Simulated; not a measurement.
Results of a calculation; reference values are marked as such.
All-electron atom: Ds93+ in [Ne] 3s2 3p5.

Level of theory: Dirac Kohn-Sham, PBEsol, spin-unpolarised, spherical densities, finite nucleus; open shells fill j = l - 1/2 first; Fermi nuclear charge, rms radius 6.05 fm (estimated from 0.836 A^(1/3) + 0.57 fm) (a radial shooting solver on a logarithmic mesh with Libxc functionals).

Energy parts (hartree):
part                       energy
total                 -32604.6926
kinetic                49678.0191
electron-nucleus      -84433.1471
Hartree                 2460.7880
exchange-correlation    -310.3525

Orbitals (lengths in bohr, moments of r in powers of bohr; <r^-3> diverges for s and p1/2; r(90%) holds 90 % of the orbital's charge):
[
 {"orbital": "1s1/2", "occ.": "2", "eigenvalue (hartree)": "-7046.336", "<r^4>": "7.014e-08", "<1/r>": "177.5", "r(90%)": "0.0193", "<r^-3>": "-", "small-component weight": "1.96e-01"},
 {"orbital": "2s1/2", "occ.": "2", "eigenvalue (hartree)": "-1689.730", "<r^4>": "8.238e-06", "<1/r>": "47.60", "r(90%)": "0.0668", "<r^-3>": "-", "small-component weight": "4.88e-02"},
 {"orbital": "2p1/2", "occ.": "2", "eigenvalue (hartree)": "-1658.393", "<r^4>": "4.313e-06", "<1/r>": "48.08", "r(90%)": "0.0564", "<r^-3>": "-", "small-component weight": "4.93e-02"},
 {"orbital": "2p3/2", "occ.": "4", "eigenvalue (hartree)": "-1293.501", "<r^4>": "0.00001195", "<1/r>": "28.40", "r(90%)": "0.0732", "<r^-3>": "70560", "small-component weight": "3.80e-02"},
 {"orbital": "3s1/2", "occ.": "2", "eigenvalue (hartree)": "-662.1567", "<r^4>": "0.0002463", "<1/r>": "17.78", "r(90%)": "0.156", "<r^-3>": "-", "small-component weight": "1.89e-02"},
 {"orbital": "3p1/2", "occ.": "2", "eigenvalue (hartree)": "-649.9555", "<r^4>": "0.0001939", "<1/r>": "17.81", "r(90%)": "0.147", "<r^-3>": "-", "small-component weight": "1.89e-02"},
 {"orbital": "3p3/2", "occ.": "3", "eigenvalue (hartree)": "-550.5445", "<r^4>": "0.0003789", "<1/r>": "12.39", "r(90%)": "0.174", "<r^-3>": "22020", "small-component weight": "1.58e-02"},
 {"orbital": "3d3/2", "occ.": "0", "eigenvalue (hartree)": "-535.2073", "<r^4>": "0.0002107", "<1/r>": "12.22", "r(90%)": "0.151", "<r^-3>": "4082", "small-component weight": "1.54e-02"},
 {"orbital": "3d5/2", "occ.": "0", "eigenvalue (hartree)": "-516.5085", "<r^4>": "0.0002503", "<1/r>": "11.38", "r(90%)": "0.157", "<r^-3>": "2768", "small-component weight": "1.48e-02"},
 {"orbital": "4s1/2", "occ.": "0", "eigenvalue (hartree)": "-344.9111", "<r^4>": "0.002960", "<1/r>": "8.845", "r(90%)": "0.287", "<r^-3>": "-", "small-component weight": "9.63e-03"},
 {"orbital": "4p1/2", "occ.": "0", "eigenvalue (hartree)": "-339.6545", "<r^4>": "0.002655", "<1/r>": "8.847", "r(90%)": "0.280", "<r^-3>": "-", "small-component weight": "9.60e-03"},
 {"orbital": "4p3/2", "occ.": "0", "eigenvalue (hartree)": "-300.6491", "<r^4>": "0.004339", "<1/r>": "6.744", "r(90%)": "0.316", "<r^-3>": "9160", "small-component weight": "8.43e-03"}
]

The highest occupied level is 3p3/2 at -14981.1 eV. For comparison, the ionisation energy in NIST's Atomic Spectra Database is 15000 eV (theoretical). In exact Kohn-Sham theory the highest level is minus the ionisation energy, but local and semilocal functionals leave it too shallow, through self-interaction and a potential that decays too fast; potentials with the right tail come closer. Summed over all electrons, <r^2> = 0.1119 bohr^2, which gives a Langevin (diamagnetic) susceptibility term of -0.0886 x 10^-6 cm^3/mol. The density falls to 0.001 e/bohr^3 at r = 0.38 bohr. The electron density at the nucleus is 2.882e+07 e/bohr^3.

Beside tabulated values, note that spin-unpolarised runs miss the spin-polarisation part of the exchange energy of open shells.

Time and hardware: the calculation behind this took 0.07 s (wall time) on one thread (processor not recorded).
